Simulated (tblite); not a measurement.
Record of a relaxation.

Species: C2H8PSi (charge +1).
Numbering: `[SiH3:1][C@@H:2]1[CH2:3][PH2+:4]1` (hydrogens: H5, H6, H7 on Si1; H8 on C2; H9, H10 on C3; H11, H12 on P4)

Computed with GFN2-xTB (tblite), gas phase: L-BFGS steps from a force-field or distance-geometry start until the largest atomic force falls under 0.01 eV/Å. 12 of its 73 geometries are shown.

Step 0: E = -329.3615 eV, largest atomic force 2.406 eV/Å
```
atom  x, y, z in Å  |  force x, y, z in eV/Å
Si1     1.657    0.113   -0.265    2.278   0.684  -0.364
C2      0.047   -0.323    0.559   -0.175   0.058   1.346
C3     -1.077   -0.923   -0.202   -1.535  -0.906  -0.205
P4     -1.282    0.844    0.131    0.033  -0.308   0.347
H5      2.617    0.420    0.817   -0.340  -0.106  -0.146
H6      2.200   -0.951   -1.093   -0.245  -0.147  -0.055
H7      1.501    1.371   -1.039   -0.203  -0.302   0.038
H8      0.131   -0.692    1.614   -0.187   0.674  -0.799
H9     -0.920   -1.274   -1.244   -0.266   0.321   0.748
H10    -1.774   -1.559    0.417    0.630   0.382  -0.898
H11    -2.021    1.271    1.235    0.040  -0.123  -0.612
H12    -1.078    1.702   -0.955   -0.028  -0.227   0.600
```

Step 7: E = -329.6891 eV, largest atomic force 0.211 eV/Å
```
atom  x, y, z in Å  |  force x, y, z in eV/Å
Si1     1.798    0.136   -0.284    0.082   0.001   0.056
C2      0.082   -0.301    0.544   -0.133  -0.040   0.110
C3     -1.114   -0.932   -0.187   -0.030  -0.068  -0.072
P4     -1.266    0.813    0.173   -0.018  -0.035   0.044
H5      2.646    0.426    0.872   -0.036  -0.042  -0.149
H6      2.173   -0.998   -1.121   -0.030   0.034   0.056
H7      1.475    1.351   -1.062    0.089  -0.165   0.014
H8      0.113   -0.596    1.589    0.135   0.086   0.042
H9     -0.971   -1.236   -1.218   -0.063   0.115  -0.031
H10    -1.776   -1.605    0.360    0.202   0.051  -0.031
H11    -2.075    1.265    1.174   -0.174  -0.039   0.018
H12    -1.083    1.678   -0.865   -0.023   0.102  -0.057
```

Step 13: E = -329.7190 eV, largest atomic force 0.168 eV/Å
```
atom  x, y, z in Å  |  force x, y, z in eV/Å
Si1     1.810    0.115   -0.273   -0.065  -0.021   0.016
C2      0.082   -0.285    0.553   -0.014   0.106   0.012
C3     -1.109   -0.916   -0.195    0.088  -0.051   0.060
P4     -1.283    0.818    0.192    0.038   0.043   0.061
H5      2.670    0.416    0.858    0.055  -0.024   0.017
H6      2.159   -1.017   -1.109    0.017  -0.138   0.007
H7      1.506    1.297   -1.079    0.019   0.102  -0.106
H8      0.153   -0.550    1.607   -0.092  -0.081  -0.115
H9     -0.998   -1.180   -1.242    0.108   0.047   0.056
H10    -1.723   -1.627    0.351   -0.011   0.032  -0.006
H11    -2.162    1.235    1.153   -0.077  -0.045   0.030
H12    -1.103    1.696   -0.841   -0.066   0.031  -0.029
```

Step 20: E = -329.7467 eV, largest atomic force 0.118 eV/Å
```
atom  x, y, z in Å  |  force x, y, z in eV/Å
Si1     1.825    0.102   -0.290   -0.093  -0.027   0.039
C2      0.088   -0.232    0.567    0.020  -0.008   0.000
C3     -1.080   -0.877   -0.188   -0.013   0.039  -0.063
P4     -1.308    0.848    0.232    0.061  -0.008   0.014
H5      2.710    0.381    0.827    0.045   0.022   0.025
H6      2.135   -1.095   -1.059   -0.046  -0.020   0.033
H7      1.560    1.264   -1.142    0.000   0.012  -0.040
H8      0.148   -0.555    1.602    0.035   0.068   0.043
H9     -0.944   -1.101   -1.237    0.042  -0.052  -0.068
H10    -1.665   -1.624    0.338   -0.039   0.038  -0.037
H11    -2.288    1.165    1.142    0.073  -0.025  -0.017
H12    -1.180    1.722   -0.818   -0.086  -0.038   0.071
```

Step 26: E = -329.7564 eV, largest atomic force 0.101 eV/Å
```
atom  x, y, z in Å  |  force x, y, z in eV/Å
Si1     1.821    0.099   -0.286    0.052  -0.015  -0.040
C2      0.093   -0.223    0.575    0.067   0.003  -0.024
C3     -1.064   -0.860   -0.203   -0.012   0.040   0.025
P4     -1.301    0.857    0.252   -0.064  -0.003  -0.078
H5      2.732    0.376    0.813   -0.005   0.034   0.001
H6      2.102   -1.130   -1.020   -0.036   0.021   0.026
H7      1.580    1.245   -1.174   -0.012  -0.060   0.034
H8      0.155   -0.534    1.613    0.004  -0.011   0.042
H9     -0.904   -1.088   -1.251    0.007   0.028   0.016
H10    -1.663   -1.602    0.311   -0.036  -0.042  -0.023
H11    -2.307    1.127    1.143    0.027  -0.039   0.045
H12    -1.242    1.732   -0.797    0.006   0.043  -0.025
```

Step 33: E = -329.7606 eV, largest atomic force 0.045 eV/Å
```
atom  x, y, z in Å  |  force x, y, z in eV/Å
Si1     1.828    0.090   -0.283   -0.009   0.004   0.006
C2      0.094   -0.213    0.577   -0.011   0.018  -0.003
C3     -1.059   -0.853   -0.208    0.040  -0.020   0.002
P4     -1.308    0.860    0.244    0.005  -0.007   0.018
H5      2.744    0.392    0.808   -0.029   0.004  -0.029
H6      2.078   -1.154   -0.999    0.014   0.000   0.016
H7      1.582    1.221   -1.185   -0.002  -0.027   0.005
H8      0.157   -0.517    1.619   -0.035   0.010  -0.025
H9     -0.879   -1.069   -1.255   -0.015   0.001  -0.002
H10    -1.667   -1.603    0.287    0.021   0.006  -0.019
H11    -2.298    1.093    1.162    0.012   0.015   0.008
H12    -1.270    1.752   -0.794    0.007  -0.003   0.022
```

Step 39: E = -329.7621 eV, largest atomic force 0.042 eV/Å
```
atom  x, y, z in Å  |  force x, y, z in eV/Å
Si1     1.826    0.082   -0.282    0.006   0.018   0.006
C2      0.094   -0.203    0.575   -0.028  -0.007   0.022
C3     -1.051   -0.849   -0.215   -0.005  -0.019  -0.004
P4     -1.315    0.859    0.246    0.002  -0.002   0.000
H5      2.741    0.405    0.799    0.005   0.005   0.017
H6      2.076   -1.171   -0.980    0.016  -0.020   0.008
H7      1.581    1.200   -1.197   -0.011   0.010  -0.039
H8      0.140   -0.506    1.618    0.023  -0.022   0.005
H9     -0.870   -1.057   -1.263   -0.007   0.006  -0.007
H10    -1.652   -1.608    0.274   -0.001  -0.007  -0.010
H11    -2.292    1.085    1.180    0.003   0.020   0.002
H12    -1.276    1.762   -0.781   -0.003   0.020  -0.001
```

Step 46: E = -329.7640 eV, largest atomic force 0.067 eV/Å
```
atom  x, y, z in Å  |  force x, y, z in eV/Å
Si1     1.821    0.085   -0.281   -0.006  -0.034  -0.029
C2      0.087   -0.203    0.575    0.060  -0.016  -0.026
C3     -1.051   -0.854   -0.224   -0.028   0.057  -0.007
P4     -1.323    0.853    0.246   -0.018  -0.006  -0.010
H5      2.730    0.431    0.799   -0.001   0.030   0.012
H6      2.093   -1.186   -0.945    0.003   0.020   0.022
H7      1.566    1.173   -1.230    0.000  -0.013   0.002
H8      0.136   -0.515    1.614    0.008  -0.017   0.015
H9     -0.868   -1.045   -1.275    0.000  -0.001   0.002
H10    -1.646   -1.625    0.252   -0.015   0.017   0.004
H11    -2.271    1.102    1.202   -0.014  -0.012   0.000
H12    -1.274    1.782   -0.760    0.011  -0.025   0.014
```

Step 52: E = -329.7673 eV, largest atomic force 0.138 eV/Å
```
atom  x, y, z in Å  |  force x, y, z in eV/Å
Si1     1.824    0.074   -0.285    0.041   0.074   0.065
C2      0.090   -0.205    0.566   -0.098   0.022   0.056
C3     -1.054   -0.830   -0.247    0.051  -0.105   0.014
P4     -1.332    0.855    0.273    0.116   0.044   0.060
H5      2.706    0.515    0.790   -0.058   0.008  -0.079
H6      2.127   -1.233   -0.847    0.032  -0.034  -0.018
H7      1.551    1.089   -1.309    0.008  -0.020   0.018
H8      0.149   -0.545    1.598   -0.032  -0.001  -0.047
H9     -0.860   -0.998   -1.300   -0.044   0.025  -0.034
H10    -1.643   -1.619    0.205   -0.031  -0.009   0.023
H11    -2.277    1.092    1.239    0.011  -0.049  -0.018
H12    -1.279    1.805   -0.708    0.004   0.046  -0.041
```

Step 59: E = -329.7825 eV, largest atomic force 0.131 eV/Å
```
atom  x, y, z in Å  |  force x, y, z in eV/Å
Si1     1.822    0.060   -0.286    0.047  -0.007  -0.003
C2      0.094   -0.274    0.542   -0.101  -0.082  -0.018
C3     -1.087   -0.797   -0.294    0.048   0.007   0.040
P4     -1.271    0.870    0.337   -0.027  -0.075  -0.013
H5      2.557    0.811    0.728    0.000  -0.050  -0.074
H6      2.302   -1.282   -0.605    0.022   0.094   0.015
H7      1.483    0.867   -1.466    0.018  -0.040   0.027
H8      0.147   -0.693    1.544   -0.013   0.036  -0.023
H9     -0.931   -0.900   -1.364   -0.006   0.008   0.082
H10    -1.702   -1.587    0.128    0.024   0.085  -0.041
H11    -2.210    1.065    1.316   -0.011   0.003  -0.016
H12    -1.202    1.860   -0.606   -0.001   0.022   0.024
```

Step 65: E = -329.7861 eV, largest atomic force 0.082 eV/Å
```
atom  x, y, z in Å  |  force x, y, z in eV/Å
Si1     1.823    0.052   -0.287    0.010  -0.021  -0.027
C2      0.090   -0.290    0.535    0.062   0.052   0.014
C3     -1.089   -0.783   -0.304   -0.046   0.050  -0.017
P4     -1.266    0.871    0.358   -0.010   0.008  -0.008
H5      2.529    0.876    0.684    0.015  -0.009  -0.008
H6      2.356   -1.284   -0.523    0.015   0.040   0.003
H7      1.479    0.780   -1.513    0.000  -0.016   0.012
H8      0.145   -0.721    1.531   -0.011  -0.012   0.045
H9     -0.939   -0.859   -1.373    0.028  -0.034  -0.065
H10    -1.714   -1.571    0.097   -0.056  -0.044   0.018
H11    -2.215    1.044    1.329   -0.013  -0.001   0.017
H12    -1.198    1.885   -0.560    0.005  -0.013   0.018
```

Step 72: E = -329.7877 eV, largest atomic force 0.007 eV/Å
```
atom  x, y, z in Å  |  force x, y, z in eV/Å
Si1     1.822    0.047   -0.288   -0.002   0.006   0.004
C2      0.087   -0.295    0.534    0.001  -0.001  -0.002
C3     -1.095   -0.775   -0.316   -0.001   0.003   0.001
P4     -1.266    0.870    0.368   -0.003   0.002  -0.001
H5      2.513    0.916    0.655    0.001  -0.001  -0.001
H6      2.397   -1.277   -0.473    0.003  -0.004  -0.003
H7      1.471    0.724   -1.539   -0.004  -0.002  -0.001
H8      0.137   -0.738    1.526    0.000   0.002   0.005
H9     -0.937   -0.847   -1.386   -0.001  -0.004   0.002
H10    -1.730   -1.563    0.075    0.001   0.001  -0.002
H11    -2.209    1.037    1.348    0.000  -0.006  -0.004
H12    -1.189    1.901   -0.529    0.005   0.004   0.002
```

Problem. Summarise the path.

Solution. The energy falls by 9.83 kcal/mol from step 0 to step 72; nine tenths of that is first reached at step 20. It falls at every step. The largest force goes from 2.406 to 0.007 eV/Å. Among the bonds Si1–C2 changes most, from 1.861 to 1.950 Å; the atoms move by 0.435 Å rms after alignment.

Problem. Follow the three bonds and two angles with the largest change from start to end.

Solution. 
| step | E above end (kcal/mol) | largest force (eV/Å) | Si1–C2 (Å) | C2–C3 (Å) | C3–H10 (Å) | C2–Si1–H6 (°) | Si1–C2–P4 (°) |
| --- | --- | --- | --- | --- | --- | --- | --- |
| 0 | 9.83 | 2.406 | 1.861 | 1.484 | 1.127 | 113.8 | 112.2 |
| 3 | 3.95 | 0.596 | 1.958 | 1.533 | 1.073 | 109.6 | 113.4 |
| 6 | 2.45 | 0.287 | 1.959 | 1.540 | 1.089 | 107.3 | 115.5 |
| 9 | 2.02 | 0.228 | 1.956 | 1.534 | 1.087 | 106.9 | 116.0 |
| 13 | 1.58 | 0.168 | 1.957 | 1.541 | 1.086 | 107.2 | 117.5 |
| 16 | 1.29 | 0.274 | 1.947 | 1.540 | 1.087 | 108.1 | 119.1 |
| 19 | 0.99 | 0.130 | 1.962 | 1.532 | 1.085 | 106.7 | 120.2 |
| 22 | 0.85 | 0.139 | 1.964 | 1.535 | 1.086 | 105.4 | 120.3 |
| 25 | 0.75 | 0.076 | 1.958 | 1.534 | 1.084 | 104.8 | 120.4 |
| 28 | 0.67 | 0.100 | 1.957 | 1.532 | 1.084 | 104.1 | 120.9 |
| 31 | 0.64 | 0.062 | 1.958 | 1.535 | 1.085 | 103.6 | 121.1 |
| 34 | 0.62 | 0.037 | 1.958 | 1.534 | 1.085 | 103.6 | 121.2 |
| 38 | 0.59 | 0.042 | 1.954 | 1.533 | 1.085 | 103.7 | 121.9 |
| 41 | 0.58 | 0.053 | 1.955 | 1.535 | 1.085 | 103.7 | 122.0 |
| 44 | 0.56 | 0.052 | 1.957 | 1.535 | 1.084 | 103.7 | 121.9 |
| 47 | 0.54 | 0.041 | 1.954 | 1.535 | 1.085 | 103.6 | 122.2 |
| 50 | 0.52 | 0.062 | 1.952 | 1.536 | 1.085 | 103.3 | 122.6 |
| 53 | 0.43 | 0.155 | 1.951 | 1.535 | 1.083 | 103.0 | 123.4 |
| 56 | 0.32 | 0.125 | 1.951 | 1.534 | 1.084 | 103.5 | 122.6 |
| 59 | 0.12 | 0.131 | 1.945 | 1.538 | 1.087 | 103.1 | 121.3 |
| 63 | 0.07 | 0.057 | 1.947 | 1.531 | 1.084 | 103.1 | 121.0 |
| 66 | 0.02 | 0.067 | 1.949 | 1.530 | 1.083 | 103.9 | 121.2 |
| 69 | 0.00 | 0.026 | 1.950 | 1.534 | 1.085 | 104.2 | 121.2 |
| 72 | 0.00 | 0.007 | 1.950 | 1.534 | 1.085 | 104.2 | 121.2 |
